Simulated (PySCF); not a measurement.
Gas-phase reaction: (CH3)2SiF2 + CH3SiH + CH2FCF3 = 2 SiF3 + CH3C(CH3)2CH3

Method: PySCF energies plus ideal-gas RRHO corrections (1 bar). † marks an energy on the PBE0/def2-TZVP geometry and frequencies; other levels use their own. MP2 and CCSD(T) freeze the core. Open shells (unrestricted): SiF3 (multiplicity 2); the rest are closed-shell singlets. B3LYP is the form with VWN-RPA correlation. CH3SiH: computed as isolated molecules; such fragments, hydroxides, amides, oligomers or adducts are transient or little studied in the gas. MP2 isn't extrapolated to the basis-set limit. CCSD(T) isn't extrapolated to the basis-set limit.

| level | ΔH°(298 K), kJ |
|---|---|
| B3LYP/def2-TZVP† | [?] |
| BLYP/def2-TZVP† | -483 |
| CCSD(T)/def2-SVP† | -425 |
| HF/def2-TZVP† | -571 |
| M06-2X/def2-TZVP† | -524 |
| MP2/def2-TZVPP† | -572 |
| PBE0/def2-TZVP | -492 |
| r2SCAN/def2-TZVP† | [?] |
| LDA/def2-TZVP† | -463 |
| ωB97M-V/def2-TZVP† | [?] |
| ωB97X-V/def2-TZVP† | [?] |

### Question
Fill in the missing entries.

### Answer

- B3LYP/def2-TZVP†, ΔH°(298 K), kJ: -494
- r2SCAN/def2-TZVP†, ΔH°(298 K), kJ: -529
- ωB97M-V/def2-TZVP†, ΔH°(298 K), kJ: -472
- ωB97X-V/def2-TZVP†, ΔH°(298 K), kJ: -482
